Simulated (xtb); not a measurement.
CNO, charge -1, singlet, geometry from GFN2-xTB (a state made from the parent by changing its charge); GFN2-xTB in xtb.

Here is a job for xtb.
```
$ xtb mol.xyz --gfn 2 --chrg -1 --json

# file mol.xyz
3

N     -0.00000000    -0.00000000    -1.24096110
C     -0.00000000    -0.00000000    -0.07274307
O      0.00000000     0.00000000     1.14039827
```

Output, abridged:

```
   ID    Z sym.   atoms
    1    7 N      1
    2    6 C      2
    3    8 O      3

           -------------------------------------------------
          |                Calculation Setup                |
           -------------------------------------------------

           -------------------------------------------------
          |                 G F N 2 - x T B                 |
           -------------------------------------------------

          ...................................................
          :                      SETUP                      :
          :.................................................:
          :  # basis functions                  12          :
          :  # atomic orbitals                  12          :
          :  # shells                            6          :
          :  # electrons                        16          :
          :  max. iterations                   250          :
          :  Hamiltonian                  GFN2-xTB          :
          :  restarted?                      false          :
          :  GBSA solvation                  false          :
          :  PC potential                    false          :
          :  electronic temp.          300.0000000     K    :
          :  accuracy                    1.0000000          :
          :  -> integral cutoff          0.2500000E+02      :
          :  -> integral neglect         0.1000000E-07      :
          :  -> SCF convergence          0.1000000E-05 Eh   :
          :  -> wf. convergence          0.1000000E-03 e    :
          :  Broyden damping             0.4000000          :
          :  net charge                         -1          :
          :  unpaired electrons                  0          :
          ...................................................

 iter      E             dE          RMSdq      gap      omega  full diag
   1     -9.4429824 -0.944298E+01  0.840E+00    7.48       0.0  T
   2     -9.4541798 -0.111975E-01  0.434E+00    7.02       1.0  T
   3     -9.4513507  0.282915E-02  0.171E+00    7.19       1.0  T
   4     -9.4546600 -0.330926E-02  0.514E-01    7.00       1.0  T
   5     -9.4551553 -0.495329E-03  0.897E-02    7.03       1.0  T
   6     -9.4551543  0.939768E-06  0.339E-02    7.03       1.7  T
   7     -9.4551571 -0.275114E-05  0.445E-03    7.03      13.0  T
   8     -9.4551571 -0.335441E-07  0.270E-03    7.03      21.4  T
   9     -9.4551571 -0.122138E-07  0.142E-04    7.03     407.4  T
  10     -9.4551571  0.132481E-10  0.865E-05    7.03     667.4  T

   *** convergence criteria satisfied after 10 iterations ***

         :::::::::::::::::::::::::::::::::::::::::::::::::::::
         ::                     SUMMARY                     ::
         :::::::::::::::::::::::::::::::::::::::::::::::::::::
         :: total energy              -9.332937677983 Eh    ::
         :: gradient norm              0.000011320881 Eh/a0 ::
         :: HOMO-LUMO gap              7.028698814852 eV    ::
         ::.................................................::
         :: SCC energy                -9.455157139769 Eh    ::
         :: -> isotropic ES            0.199272977865 Eh    ::
         :: -> anisotropic ES          0.007220581783 Eh    ::
         :: -> anisotropic XC          0.006254293759 Eh    ::
         :: -> dispersion             -0.001020706446 Eh    ::
         :: repulsion energy           0.122219461786 Eh    ::
         :: add. restraining           0.000000000000 Eh    ::
         :: total charge              -1.000000000000 e     ::
         :::::::::::::::::::::::::::::::::::::::::::::::::::::

           -------------------------------------------------
          |                Property Printout                |
           -------------------------------------------------

    * Orbital Energies and Occupations

         #    Occupation            Energy/Eh            Energy/eV
      -------------------------------------------------------------
         1        2.0000           -0.4360961             -11.8668
         2        2.0000           -0.3597012              -9.7880
         3        2.0000           -0.2878550              -7.8329
         4        2.0000           -0.2563140              -6.9747
         5        2.0000           -0.2563140              -6.9747
         6        2.0000           -0.1533775              -4.1736
         7        2.0000           -0.1306131              -3.5542
         8        2.0000           -0.1306131              -3.5542 (HOMO)
         9                          0.1276869               3.4745 (LUMO)
        10                          0.1276869               3.4745
        11                          0.5583218              15.1927
        12                          1.5178742              41.3035
      -------------------------------------------------------------
                  HL-Gap            0.2582999 Eh            7.0287 eV
             Fermi-level           -0.0014631 Eh           -0.0398 eV

     #   Z          covCN         q      C6AA      α(0)
     1   7 N        0.911    -0.634    37.772     8.889
     2   6 C        1.766     0.241    25.629     8.185
     3   8 O        0.856    -0.607    26.288     6.874

 Mol. C6AA /au·bohr⁶  :        265.409120
 Mol. C8AA /au·bohr⁸  :       6226.055322
 Mol. α(0) /au        :         23.948324

Wiberg/Mayer (AO) data.
largest (>0.10) Wiberg bond orders for each atom

 ---------------------------------------------------------------------------
     #   Z sym  total        # sym  WBO       # sym  WBO       # sym  WBO
 ---------------------------------------------------------------------------
     1   7 N    2.784 --     2 C    2.391     3 O    0.393
     2   6 C    3.936 --     1 N    2.391     3 O    1.545
     3   8 O    1.938 --     2 C    1.545     1 N    0.393
 ---------------------------------------------------------------------------

Topologies differ in total number of bonds
Writing topology from bond orders to xtbtopo.mol

molecular dipole:
                 x           y           z       tot (Debye)
 q only:        0.000       0.000       0.147
   full:       -0.000       0.000       0.475       1.208
molecular quadrupole (traceless):
                xx          xy          yy          xz          yz          zz
 q only:        3.151       0.000       3.151       0.000       0.000      -6.303
  q+dip:        3.736       0.000       3.736       0.000       0.000      -7.471
   full:        4.354      -0.000       4.354       0.000       0.000      -8.709

           -------------------------------------------------
          | TOTAL ENERGY               -9.332937677983 Eh   |
          | GRADIENT NORM               0.000011320881 Eh/α |
          | HOMO-LUMO GAP               7.028698814852 eV   |
           -------------------------------------------------

normal termination of xtb
```
